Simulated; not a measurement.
Q: These are the eigenvalues of the occupied orbitals of an atom or ion with whole-number occupations (eV). Method: non-relativistic Kohn-Sham, PBEsol, spin-polarised, spherical densities, point nucleus; computed with a radial shooting solver on a logarithmic mesh with Libxc functionals.

orbital  eigenvalue
1s        -89378.73
2s        -15294.24
2p        -14765.80
3s        -3759.730
3p        -3504.476
3d        -3027.380
4s        -899.7210
4p        -784.7344
4d        -571.1826
4f        -278.0612
5s        -182.0076
5p        -140.1437
5d         -68.9908
6s         -27.5835
6p         -17.3555

Which element is it, and in what charge state? The configuration may be excited. Open shells, if any, are filled with parallel spins first.

A: Z = 87, francium, charge +1: Fr+ in [Rn]. The list shows which subshells hold electrons but not how many an open one holds; the 1s level, -3284.6 hartree, gives Z - s = 81.1 by -(Z - s)^2/2, which with screening narrows Z to a few neighbours, and the depths of the outer levels then fix element, charge and occupations together.

Cost: the calculation behind this took 0.33 s of wall time on one thread (processor not recorded).
